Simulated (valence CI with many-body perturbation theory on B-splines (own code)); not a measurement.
Og XXXVII: E2, M1 decay

Calculated by valence CI with perturbative core correlation (CI+MBPT): four valence electrons over a frozen Dirac-Fock core [Xe] 4f14 5d10, a basis of 7 s, 7 p, 7 d, 7 f, 4 g, 2 h functions for each j, with the one-electron correlation potential Σ1, the two-electron term Σ2, the three-electron term Σ3, Breit, model QED; selected CI, second order for the rest, scaled by the run's own slope (own B-spline code, finite nucleus).

No measured spectrum was set against this ion. As an estimate, large intervals hold to a few tenths of a per cent, small ones and those within an open d or f shell to about a per cent. The start configuration was taken from a lighter ion of the sequence.

Lines 51 to 100 of 120 in falling wavelength, among levels below 572530 cm⁻¹, chosen from the decays that carry over 1 % of a level's rate. Wavelengths and rates use the calculated energies. Electric multipoles are in the length gauge, E1 and E2 with the static RPA response of the core. S is in atomic units (e²a₀⁴ for E2 and M2, e²a₀⁶ for E3), for M1 in squared Bohr magnetons. Weak lines are less certain than strong ones. Lines between different terms over intervals too small for the method are left out, as are lines whose strength nearly cancels.

Levels are named by their leading jj configuration (3d3/2^4 stands for four electrons in 3d with j = 3/2), which in mixed levels can hold well under half, so a name can repeat and another be missing. Letters in brackets count levels of one name in rising energy.

```
λ vac (nm)                      Upper                    Lower  Type   A (s⁻¹)  S (a.u.)
     116.5  (5f5/2^2 5f7/2^2) J=3 [b]  (5f5/2^3 5f7/2) J=4 [b]    M1  3.27e+03  1.35e+00
     114.3  (5f5/2^2 5f7/2^2) J=3 [a]  (5f5/2^3 5f7/2) J=2 [b]    M1  1.72e+03  6.69e-01
     113.0    (5f5/2^3 5f7/2) J=3 [a]            (5f5/2^4) J=2    M1  6.14e+02  2.30e-01
     112.9  (5f5/2^2 5f7/2^2) J=8 [a]      (5f5/2^3 5f7/2) J=8    M1  1.30e+04  1.18e+01
     112.5  (5f5/2^2 5f7/2^2) J=4 [b]  (5f5/2^3 5f7/2) J=5 [b]    M1  1.39e+03  6.58e-01
     111.9    (5f5/2^3 5f7/2) J=2 [a]            (5f5/2^4) J=2    M1  9.66e+03  2.51e+00
     111.7  (5f5/2^2 5f7/2^2) J=7 [a]  (5f5/2^3 5f7/2) J=6 [a]    M1  1.35e+04  1.05e+01
     109.3  (5f5/2^2 5f7/2^2) J=8 [a]      (5f5/2^3 5f7/2) J=7    M1  6.32e+03  5.20e+00
     108.6    (5f5/2^3 5f7/2) J=3 [b]            (5f5/2^4) J=2    M1  2.16e+04  7.17e+00
     108.5  (5f5/2^2 5f7/2^2) J=1 [a]  (5f5/2^3 5f7/2) J=2 [b]    M1  1.09e+04  1.55e+00
     108.0    (5f5/2^3 5f7/2) J=5 [c]  (5f5/2^3 5f7/2) J=5 [a]    M1  2.00e+02  1.03e-01
     107.5  (5f5/2^2 5f7/2^2) J=2 [a]  (5f5/2^3 5f7/2) J=3 [b]    M1  7.98e+03  1.84e+00
     107.3  (5f5/2^2 5f7/2^2) J=4 [a]  (5f5/2^3 5f7/2) J=3 [a]    M1  9.67e+03  3.99e+00
     107.0  (5f5/2^2 5f7/2^2) J=2 [b]  (5f5/2^3 5f7/2) J=2 [b]    M1  1.66e+04  3.76e+00
     106.6  (5f5/2^2 5f7/2^2) J=5 [b]  (5f5/2^3 5f7/2) J=5 [b]    M1  7.97e+03  3.94e+00
     105.3  (5f5/2^2 5f7/2^2) J=6 [b]  (5f5/2^3 5f7/2) J=5 [b]    M1  5.55e+03  3.13e+00
     105.3  (5f5/2^2 5f7/2^2) J=3 [a]  (5f5/2^3 5f7/2) J=3 [b]    M1  1.12e+03  3.40e-01
     103.9  (5f5/2^2 5f7/2^2) J=4 [c]  (5f5/2^3 5f7/2) J=5 [b]    M1  6.06e+02  2.27e-01
     103.5  (5f5/2^2 5f7/2^2) J=2 [a]  (5f5/2^3 5f7/2) J=3 [a]    M1  5.35e+03  1.10e+00
     102.3  (5f5/2^2 5f7/2^2) J=3 [a]  (5f5/2^3 5f7/2) J=2 [a]    M1  1.81e+04  5.03e+00
     102.3  (5f5/2^2 5f7/2^2) J=5 [a]  (5f5/2^3 5f7/2) J=6 [a]    M1  9.75e+02  4.26e-01
     101.4  (5f5/2^2 5f7/2^2) J=3 [a]  (5f5/2^3 5f7/2) J=3 [a]    M1  9.31e+03  2.52e+00
     101.3    (5f5/2^3 5f7/2) J=4 [a]            (5f5/2^4) J=4    M1  1.73e+04  6.01e+00
     100.5  (5f5/2^2 5f7/2^2) J=6 [a]  (5f5/2^3 5f7/2) J=5 [a]    M1  3.82e+04  1.87e+01
     100.4    (5f5/2^3 5f7/2) J=2 [b]            (5f5/2^4) J=2    M1  3.54e+03  6.63e-01
     99.02  (5f5/2^2 5f7/2^2) J=2 [b]  (5f5/2^3 5f7/2) J=3 [b]    M1  2.60e+03  4.68e-01
     97.04  (5f5/2^2 5f7/2^2) J=2 [c]  (5f5/2^3 5f7/2) J=2 [b]    M1  2.50e+03  4.23e-01
     96.43  (5f5/2^2 5f7/2^2) J=2 [b]  (5f5/2^3 5f7/2) J=2 [a]    M1  8.50e+03  1.41e+00
     95.84      (5f5/2^2 5f7/2^2) J=9      (5f5/2^3 5f7/2) J=8    M1  1.47e+04  9.11e+00
     95.78  (5f5/2^2 5f7/2^2) J=2 [a]  (5f5/2^3 5f7/2) J=1 [a]    M1  2.13e+04  3.48e+00
     94.85  (5f5/2^2 5f7/2^2) J=4 [a]  (5f5/2^3 5f7/2) J=4 [a]    M1  2.43e+04  6.92e+00
     94.54  (5f5/2^2 5f7/2^2) J=4 [b]  (5f5/2^3 5f7/2) J=3 [b]    M1  1.06e+04  2.98e+00
     93.37  (5f5/2^2 5f7/2^2) J=5 [a]  (5f5/2^3 5f7/2) J=4 [a]    M1  1.99e+04  6.62e+00
     92.92  (5f5/2^2 5f7/2^2) J=3 [b]  (5f5/2^3 5f7/2) J=2 [b]    M1  2.91e+03  6.05e-01
     92.52    (5f5/2^3 5f7/2) J=6 [a]            (5f5/2^4) J=4    E2  2.72e+00  2.14e-02
     91.44  (5f5/2^2 5f7/2^2) J=4 [b]  (5f5/2^3 5f7/2) J=3 [a]    M1  4.46e+03  1.14e+00
     91.33  (5f5/2^2 5f7/2^2) J=8 [b]      (5f5/2^3 5f7/2) J=7    M1  7.22e+03  3.47e+00
     90.43  (5f5/2^2 5f7/2^2) J=2 [c]  (5f5/2^3 5f7/2) J=3 [b]    M1  5.37e+03  7.37e-01
     90.23  (5f5/2^2 5f7/2^2) J=3 [a]  (5f5/2^3 5f7/2) J=4 [a]    M1  1.23e+03  2.34e-01
     90.12    (5f5/2^3 5f7/2) J=3 [a]            (5f5/2^4) J=4    M1  6.41e+03  1.22e+00
     90.01  (5f5/2^2 5f7/2^2) J=1 [a]  (5f5/2^3 5f7/2) J=1 [a]    M1  1.17e+04  9.47e-01
     88.38  (5f5/2^2 5f7/2^2) J=4 [c]  (5f5/2^3 5f7/2) J=3 [b]    M1  2.12e+04  4.87e+00
     88.27  (5f5/2^2 5f7/2^2) J=2 [c]  (5f5/2^3 5f7/2) J=2 [a]    M1  9.33e+03  1.19e+00
     87.59  (5f5/2^2 5f7/2^2) J=2 [c]  (5f5/2^3 5f7/2) J=3 [a]    M1  1.03e+04  1.28e+00
     87.59  (5f5/2^2 5f7/2^2) J=6 [b]      (5f5/2^3 5f7/2) J=7    M1  4.03e+02  1.30e-01
     87.30    (5f5/2^3 5f7/2) J=3 [b]            (5f5/2^4) J=4    M1  1.00e+03  1.73e-01
     86.85  (5f5/2^2 5f7/2^2) J=3 [b]  (5f5/2^3 5f7/2) J=3 [b]    M1  2.56e+03  4.35e-01
     85.67  (5f5/2^2 5f7/2^2) J=4 [c]  (5f5/2^3 5f7/2) J=3 [a]    M1  2.39e+03  5.02e-01
     85.37  (5f5/2^2 5f7/2^2) J=5 [b]  (5f5/2^3 5f7/2) J=6 [a]    M1  5.68e+03  1.44e+00
     84.85  (5f5/2^2 5f7/2^2) J=3 [b]  (5f5/2^3 5f7/2) J=2 [a]    M1  3.04e+03  4.82e-01
```

The run behind this took 4.1 min on one thread of Intel Xeon at 2.3 GHz. The host was shared with other jobs, which can slow a run.
